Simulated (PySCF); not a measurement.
**Identify the compound**

An unknown has the formula C₆H₈N₂OSi. Its calculated NMR data are:

¹H NMR (300 MHz, computed): δ 7.00 (s, 1H), 5.06 (s, 3H), 3.89 (s, 1H), 3.76 (s, 3H).

¹³C{¹H} NMR (computed): δ 154.2 (C), 125.6 (CH), 116.3 (C), 98.9 (CH), 74.2 (C), 39.5 (CH3).

All values are calculated (PySCF): σ from GIAO-PBE0/pcSseg-1, geometry from PBE0-D3(BJ)/def2-SVP. Relativity neglected, fast rotation and ring inversion assumed for equivalent nuclei, one computed conformer, no solvent model.

δ = σ(ref) − σ, references computed at the same level: ¹H (31.27 ppm) and ¹³C (184.41 ppm) vs TMS.

**Question.** Which candidate is it?
A. C#Cc1cn([SiH2]OC)cn1
B. C#Cc1nccn1[SiH2]OC
C. C#C[SiH2]n1cncc1OC
D. C#Cc1c(O[SiH3])cnn1C
E. C#C[Si@H](OC)n1ccnc1

**Answer.** D. 

1. Rings plus π bonds: 5 (1 ring in the answer).
2. 6 carbon signals for 6 carbons: no two carbons are equivalent.
3. Carbon types of the structure: 3 × C, 2 × CH, 1 × CH3, leaving 3 H on heteroatoms.
4. δC 154.2: aromatic carbon bearing oxygen; an ipso carbon deshielded by its heteroatom.
5. δC 125.6: aromatic CH next to a ring nitrogen.
6. δC 116.3: substituted aromatic carbon next to a ring nitrogen.
7. δC 98.9: terminal alkyne carbon; sp carbons lie upfield of alkene carbons because the cylindrical π system leaves one tensor component strongly shielded.
8. δC 74.2: alkyne carbon; the triple bond shields along its axis, which puts it between sp3 and sp2 carbons.

The others: C#C[SiH2]n1cncc1OC would give 5 signals for carbon-bound and other non-exchanging H, not 4; C#C[Si@H](OC)n1ccnc1 would give 6 signals for carbon-bound and other non-exchanging H, not 4; C#Cc1nccn1[SiH2]OC would give 5 signals for carbon-bound and other non-exchanging H, not 4; C#Cc1cn([SiH2]OC)cn1 would give 5 signals for carbon-bound and other non-exchanging H, not 4.

Shifts are as computed. Against solution values, carbons near 30 ppm lie about +2 ppm off and those near 130 ppm about +5 ppm. Of 1309 compounds with measured shifts, 239 miss one by over three times the rms of a fit or turn the order of signals round; such compounds aren't used in these exercises. Multiplicities follow the n + 1 count of equivalent neighbours, as no J values were calculated; m marks all less simple cases, F and P coupling included.

Time and hardware: 5 timed runs behind this (PBE0/pcSseg-1 NMR shielding; inputs of 18 atoms) needed 69 to 88 s of wall time each (median 74 s), on one thread of Arm Neoverse N1 or Intel Xeon at 2.7 GHz. The hosts were shared with other jobs, which can slow a run.
